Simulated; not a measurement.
Values are calculated unless marked as measured or tabulated.
Th VI, configuration [Hg] 6p5 (the NIST ground configuration). Code: a radial shooting solver on a logarithmic mesh with Libxc functionals. Model: Dirac Kohn-Sham, PBE, spin-unpolarised, spherical densities, point nucleus; open shells are shared between the two j in proportion to 2j + 1.

Normalised radial functions P(r) = r R(r) (large component), r in bohr:

```
   r/bohr * 5p1/2, o 6s1/2, + 6p1/2 (the largest magnitude, 1.39, reaches the edge; | marks zero, & curves that meet)
0.0006456                             &o
 0.001002                             &o
 0.001556                             +*o
 0.002417                             +*o
 0.003752                             |+&
 0.005827                             |+ &
 0.009047                             | & *
  0.01405                             |o +  *
  0.02181                           o |  +    *
   0.0336                         o   |  +   *
  0.05217                           o +*
    0.081                    *    +   |  o
   0.1258                    *    +   |    o
   0.1953                         o   |   +   *
   0.3032                       o     |    +       *
   0.4708               *      +      |       o
    0.731  *                    +     |    o
    1.135             o    *          |            +
    1.762             o              *|                +
    2.715                         o   *     +
    4.215                             &+
```

5p1/2: eigenvalue -272.07 eV, 3 radial nodes at r = 0.0545, 0.162, 0.389 bohr, <r> = 0.728 bohr, 90 % of the charge inside 1.04 bohr. 6s1/2: eigenvalue -90.964 eV, 5 radial nodes at r = 0.0160, 0.0655, 0.168, 0.372, 0.814 bohr, <r> = 1.50 bohr, 90 % of the charge inside 2.11 bohr. 6p1/2: eigenvalue -73.631 eV, 4 radial nodes at r = 0.0543, 0.160, 0.374, 0.856 bohr, <r> = 1.64 bohr, 90 % of the charge inside 2.33 bohr.

The run behind this needed 0.17 s of wall time on one thread (processor not recorded).
